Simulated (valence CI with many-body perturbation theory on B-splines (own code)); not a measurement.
# E1 transitions of Cf⁹²⁺

Calculated by configuration interaction combined with many-body perturbation theory (CI+MBPT): four valence electrons over a frozen Dirac-Fock core [He], a basis of 11 s, 11 p, 10 d, 8 f, 5 g, 2 h functions for each j, with the one-electron correlation potential Σ1, the two-electron term Σ2, the three-electron term Σ3, Breit, model QED; selected CI, second order for the rest, scaled by the run's own slope (own B-spline code, finite nucleus).

No measured spectrum was set against this ion. As an estimate, large intervals hold to a few tenths of a per cent, small ones and those within an open d or f shell to about a per cent. Among the levels kept, up to 990 cm⁻¹ of a level comes from second order outside the variational space, and about a tenth of that is noise between levels of different J, which matters for small intervals.

Lines 51 to 100 of 583 in falling wavelength, among levels below 30599 eV, chosen from the strongest by gf and those to the six lowest levels. Wavelengths and rates use the calculated energies. Electric multipoles are in the length gauge, E1 and E2 with the static RPA response of the core. Weak lines are less certain than strong ones. Lines between different terms over intervals too small for the method are left out, as are lines whose strength nearly cancels. The highest levels of a list are the least certain.

Levels are named by their leading jj configuration (3d3/2^4 stands for four electrons in 3d with j = 3/2), which in mixed levels can hold well under half, so a name can repeat and another be missing. Letters in brackets count levels of one name in rising energy.

| λ vac (Å) | Upper | Lower | A (s⁻¹) | S (a.u.) |
| --- | --- | --- | --- | --- |
| 24.92 | (2s 2p1/2 2p3/2 3d5/2) J=3 [c] | (2s^2 2p3/2 3d5/2) J=2 | 1.98e+11 | 1.06e-02 |
| 24.89 | (2s^2 2p3/2 3d5/2) J=2 | (2s^2 2p3/2 3p3/2) J=1 | 2.04e+11 | 7.76e-03 |
| 24.77 | (2s 2p1/2 2p3/2 3d5/2) J=2 [b] | (2s 2p1/2 2p3/2 3p3/2) J=2 [b] | 2.31e+11 | 8.66e-03 |
| 23.97 | (2s 2p1/2 2p3/2 3d5/2) J=3 [a] | (2s 2p1/2 2p3/2 3p3/2) J=3 [a] | 1.09e+11 | 5.17e-03 |
| 23.92 | (2s 2p1/2 2p3/2 3d5/2) J=4 [b] | (2s 2p1/2 2p3/2 3p3/2) J=4 | 1.52e+11 | 9.25e-03 |
| 23.66 | (2p1/2^2 2p3/2 3d5/2) J=3 | (2p1/2^2 2p3/2 3p3/2) J=3 | 1.16e+11 | 5.30e-03 |
| 23.53 | (2s 2p1/2 2p3/2 3d5/2) J=1 [a] | (2s 2p1/2 2p3/2 3p3/2) J=1 [a] | 2.82e+11 | 5.44e-03 |
| 23.45 | (2s^2 2p3/2 3d5/2) J=3 | (2s^2 2p3/2 3p3/2) J=3 | 1.48e+11 | 6.58e-03 |
| 23.34 | (2p1/2^2 2p3/2 3d5/2) J=1 | (2p1/2^2 2p3/2 3p3/2) J=1 | 3.78e+11 | 7.12e-03 |
| 21.69 | (2s 2p1/2 2p3/2^2) J=1 [a] | (2s^2 2p3/2^2) J=2 | 5.91e+10 | 8.94e-04 |
| 21.60 | (2s 2p1/2 2p3/2^2) J=2 [b] | (2s^2 2p3/2^2) J=2 | 4.34e+10 | 1.08e-03 |
| 20.72 | (2p1/2^2 2p3/2 3d5/2) J=4 | (2s 2p1/2 2p3/2 3d5/2) J=5 | 1.36e+11 | 5.40e-03 |
| 20.33 | (2s 2p1/2^2 2p3/2) J=1 | (2s^2 2p1/2 2p3/2) J=2 | 1.12e+11 | 1.40e-03 |
| 19.85 | (2s 2p1/2^2 2p3/2) J=1 | (2s^2 2p1/2 2p3/2) J=1 | 2.40e+10 | 2.77e-04 |
| 17.98 | (2s 2p1/2 2p3/2 3p3/2) J=1 [d] | (2s^2 2p1/2 4p1/2) J=0 | 4.50e+11 | 3.87e-03 |
| 17.64 | (2s^2 2p1/2 4d3/2) J=1 | (2s^2 2p1/2 4p1/2) J=0 | 1.89e+12 | 1.53e-02 |
| 17.46 | (2s 2p1/2 2p3/2 3p3/2) J=2 [d] | (2s^2 2p1/2 4p1/2) J=1 | 1.06e+12 | 1.39e-02 |
| 17.40 | (2s 2p1/2^2 4d3/2) J=2 | (2s 2p1/2^2 4p1/2) J=1 | 2.87e+12 | 3.73e-02 |
| 17.30 | (2s^2 2p3/2 3d5/2) J=1 | (2s^2 2p1/2 4p1/2) J=0 | 1.34e+12 | 1.03e-02 |
| 17.30 | (2s 2p1/2^2 4d3/2) J=1 | (2s 2p1/2^2 4p1/2) J=1 | 1.87e+12 | 1.43e-02 |
| 17.27 | (2s 2p1/2^2 4d3/2) J=1 | (2s 2p1/2^2 4p1/2) J=0 | 3.73e+12 | 2.84e-02 |
| 17.22 | (2s 2p1/2 2p3/2 3d5/2) J=2 [c] | (2s 2p1/2^2 4p1/2) J=1 | 2.11e+12 | 2.65e-02 |
| 17.19 | (2s^2 2p1/2 4d3/2) J=2 | (2s^2 2p1/2 4p1/2) J=1 | 4.79e+12 | 6.00e-02 |
| 17.08 | (2s 2p1/2^2 4p3/2) J=1 | (2s 2p1/2^2 4s) J=0 | 4.65e+12 | 3.43e-02 |
| 17.04 | (2s^2 2p1/2 4d3/2) J=1 | (2s^2 2p1/2 4p1/2) J=1 | 9.37e+11 | 6.86e-03 |
| 16.88 | (2s 2p1/2 2p3/2 3d5/2) J=2 [d] | (2s 2p1/2^2 4p1/2) J=1 | 7.38e+11 | 8.76e-03 |
| 16.82 | (2s^2 2p1/2 4p3/2) J=1 | (2s^2 2p1/2 4s) J=1 | 2.46e+12 | 1.73e-02 |
| 16.79 | (2s^2 2p1/2 4p3/2) J=2 | (2s^2 2p1/2 4s) J=1 | 7.25e+12 | 8.47e-02 |
| 16.76 | (2s^2 2p1/2 4p3/2) J=1 | (2s^2 2p1/2 4s) J=0 | 4.90e+12 | 3.42e-02 |
| 16.75 | (2s 2p1/2^2 4p3/2) J=2 | (2s 2p1/2^2 4s) J=1 | 7.21e+12 | 8.36e-02 |
| 16.72 | (2s^2 2p3/2 3d5/2) J=1 | (2s^2 2p1/2 4p1/2) J=1 | 8.62e+11 | 5.97e-03 |
| 16.67 | (2s 2p1/2^2 4p3/2) J=1 | (2s 2p1/2^2 4s) J=1 | 2.49e+12 | 1.71e-02 |
| 7.430 | (2s 2p1/2 2p3/2 3p3/2) J=3 [b] | (2s 2p1/2 2p3/2 3s) J=2 [c] | 1.90e+12 | 2.68e-03 |
| 7.370 | (2s 2p1/2 2p3/2 3d3/2) J=2 [d] | (2s 2p1/2 2p3/2 3p1/2) J=1 [c] | 1.09e+13 | 1.08e-02 |
| 7.356 | (2s 2p1/2 2p3/2 3d3/2) J=3 [b] | (2s 2p1/2 2p3/2 3p1/2) J=2 [b] | 9.01e+12 | 1.24e-02 |
| 7.336 | (2s 2p1/2 2p3/2 3d3/2) J=1 [d] | (2s 2p1/2 2p3/2 3p1/2) J=1 [c] | 9.42e+12 | 5.51e-03 |
| 7.333 | (2s^2 2p1/2 3d3/2) J=1 | (2s^2 2p1/2 3p1/2) J=0 | 1.15e+13 | 6.73e-03 |
| 7.310 | (2s 2p1/2 2p3/2 3d3/2) J=2 [b] | (2s 2p1/2 2p3/2 3p1/2) J=2 [b] | 1.17e+13 | 1.13e-02 |
| 7.282 | (2s 2p1/2 2p3/2 3d3/2) J=0 [b] | (2s 2p1/2 2p3/2 3p1/2) J=1 [c] | 1.16e+13 | 2.21e-03 |
| 7.245 | (2s 2p1/2 2p3/2 3d3/2) J=1 [b] | (2s 2p1/2 2p3/2 3p1/2) J=2 [b] | 1.48e+13 | 8.36e-03 |
| 7.215 | (2s 2p1/2 2p3/2 3d3/2) J=3 [a] | (2s 2p1/2 2p3/2 3p1/2) J=3 | 1.76e+12 | 2.28e-03 |
| 7.173 | (2s^2 2p3/2 3d3/2) J=2 | (2s^2 2p3/2 3p1/2) J=1 | 9.27e+12 | 8.44e-03 |
| 7.172 | (2s 2p1/2 2p3/2 3p3/2) J=2 [a] | (2s 2p1/2 2p3/2 3s) J=2 [b] | 4.19e+12 | 3.81e-03 |
| 7.171 | (2s^2 2p3/2 3d3/2) J=2 | (2s^2 2p3/2 3p1/2) J=2 | 9.12e+12 | 8.30e-03 |
| 7.166 | (2p1/2^2 2p3/2 3d3/2) J=2 | (2p1/2^2 2p3/2 3p1/2) J=1 | 9.41e+12 | 8.54e-03 |
| 7.162 | (2p1/2^2 2p3/2 3d3/2) J=2 | (2p1/2^2 2p3/2 3p1/2) J=2 | 9.29e+12 | 8.42e-03 |
| 7.158 | (2s 2p1/2^2 3d3/2) J=1 | (2s 2p1/2^2 3p1/2) J=0 | 1.27e+13 | 6.92e-03 |
| 7.142 | (2p1/2^2 2p3/2 3d3/2) J=3 | (2p1/2^2 2p3/2 3p1/2) J=2 | 1.81e+13 | 2.27e-02 |
| 7.141 | (2s 2p1/2^2 3d3/2) J=1 | (2s 2p1/2^2 3p1/2) J=1 | 6.54e+12 | 3.53e-03 |
| 7.139 | (2s 2p1/2 2p3/2 3d3/2) J=2 [a] | (2s 2p1/2 2p3/2 3p1/2) J=2 [a] | 8.99e+12 | 8.07e-03 |

Time and hardware: the run behind this took 94 s of wall time on one thread of Arm Neoverse V1. The host was shared with other jobs.
